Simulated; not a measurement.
Two structures of C$_{2}$H$_{7}$InO, closed shell, reached by relaxing down either side of one saddle point (PBE0-D4/def2-TZVP). Energies are electronic, without zero-point energy. Program: an electronic-structure code. Basis: def2-TZVPP and def2-QZVPP. Cores are frozen in the correlated methods. Filled d shells of the heavier atoms are correlated. Core potentials replace the inner electrons of the atoms past krypton. The def2 sets are not built for correlating such inner shells, so the correlated values are less sure here. Extrapolation: Hartree–Fock as exp(−7.88 √X), correlation as X^−2.97. First:

```csv
atom,x (Å),y (Å),z (Å)
In1,-1.1116,-2.2932,-0.6388
O2,0.3129,-1.0880,-1.3813
C3,1.4834,-0.3566,-1.2570
H4,-0.8516,0.7801,0.3693
C5,-1.2329,0.8300,1.3894
H6,1.4314,0.3774,-0.4381
H7,1.6919,0.2025,-2.1797
H8,2.3548,-0.9987,-1.0624
H9,-1.1585,1.8535,1.7558
H10,-2.2773,0.5170,1.4111
H11,-0.6425,0.1758,2.0318
```

Second:

```tsv
atom	x (Å)	y (Å)	z (Å)
In1	-1.3496	-1.6644	0.2982
O2	0.4023	-0.0516	-0.7222
C3	1.6931	-0.2404	-1.2729
H4	0.3723	0.7496	-0.1915
C5	-1.7481	0.2747	1.3961
H6	2.4620	-0.2972	-0.4964
H7	1.9457	0.5586	-1.9763
H8	1.6703	-1.1874	-1.8109
H9	-1.9405	1.0982	0.6966
H10	-2.6170	0.2042	2.0580
H11	-0.8904	0.5556	2.0215
```

Task: Which bonds change from the first to the second?

Result: CH₃InO ([CH3][O][In]) + CH₄ → CH₃In ([CH3][In]) + CH₄O ([CH3][OH]); bonds formed: In1–C5, O2–H4; bonds broken: In1–O2, H4–C5.

Task: Give the saddle point's structure and its height above each. (An estimate is asked for; the value comes from the calculation.)

Result: By the calculation: 1.531 eV above the first and 0.540 eV above the second (CCSD(T) at an estimated basis limit (MP2 extrapolated from triple and quadruple zeta, plus CCSD(T) − MP2 in triple zeta)).
In1  (-1.135, -1.881, 0.209)
O2  (0.035, -0.325, -1.008)
C3  (1.421, -0.168, -1.139)
H4  (-0.449, 0.155, -0.051)
C5  (-1.218, 0.456, 1.159)
H6  (1.911, -0.007, -0.168)
H7  (1.654, 0.691, -1.778)
H8  (1.869, -1.057, -1.597)
H9  (-0.858, 1.491, 1.068)
H10  (-2.312, 0.521, 1.146)
H11  (-0.917, 0.123, 2.160)
(Å)

The search had been set up for a 1,1-elimination (forming O2–H4, breaking In1–O2, In1–H4); from that guess it ended on this step instead.

No T1 diagnostic of these runs exceeds 0.017.

Labels in which every atom is bracketed show which atoms are joined, not bond orders.

For scale, one of the runs: CCSD(T)/def2-TZVPP, 241 basis functions, launched by `dft run in.yaml --threads 8 --pin off --events-out ev --progress --plain --max-ram 19148MiB`. Hardware: 8 CPU threads of an Arm Neoverse V1, shared host. Wall time 100 s; peak host memory 5.2 GiB.
